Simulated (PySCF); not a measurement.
Isomers of C4H8O2SSi, one GFN2-xTB conformer each. Single-point energies are computed at PBE0/pcSseg-1 (PySCF, gas phase, no added dispersion term), electronic only.

Task: Rank them by PBE0/pcSseg-1 energy, lowest first (kcal/mol).
A. `[CH2:1]=[CH:2][CH2:3][O:4][C:5](=[S:6])[O:7][SiH3:8]` with C1–C2–C3–O4 -133°, C2–C3–O4–C5 -175°, C3–O4–C5–S6 1°, O4–C5–O7–Si8 -1°
B. `[CH2:1]=[CH:2][O:3][Si@H:4]([OH:5])[S:6][CH:7]=[CH2:8]` with C1–C2–O3–Si4 1°, C2–O3–Si4–O5 178°, O3–Si4–O5–H -31°, O3–Si4–S6–C7 160°, Si4–S6–C7–C8 167°
C. `[CH2:1]=[C:2]([O:3][C:4]([CH3:5])=[O:6])[S:7][SiH3:8]` with C1–C2–O3–C4 -126°, C2–O3–C4–C5 -175°, C1–C2–S7–Si8 99°

Result: B (0.0), C (34.3), A (40.8).

As drawn, the lowest has an O–H bond, which the highest lacks; the highest has a C=S bond, which the lowest lacks. GFN2-xTB itself gives, in the same order: 0.0, 26.4, 17.6. Both levels put the same isomer lowest; measured from each level's own lowest isomer, the values differ by up to 23.2 kcal/mol (C=CCOC(=S)O[SiH3]: 17.6 against 40.8).

Task: Which frontier levels, dipoles and rotational constants go with these structures?

Result: 
| SMILES | HOMO (eV, PBE0/pcSseg-1) | LUMO (eV) | dipole (D) | A, B, C (MHz) |
| --- | --- | --- | --- | --- |
| C=CO[Si@H](O)SC=C | -6.61 | -0.05 | 1.15 | 2563, 879.5, 685.2 |
| C=C(OC(C)=O)S[SiH3] | -7.11 | -0.81 | 2.52 | 1961, 1212, 885.6 |
| C=CCOC(=S)O[SiH3] | -6.54 | -0.77 | 4.00 | 1735, 927.6, 619.7 |

Cost: 3 timed runs behind this (PBE0/pcSseg-1 NMR shielding; inputs of 16 atoms) took 25 to 55 s of wall time each, on one thread of Arm Neoverse N1 or Arm Neoverse V2 (where recorded). Some hosts were shared, so the times are rough.
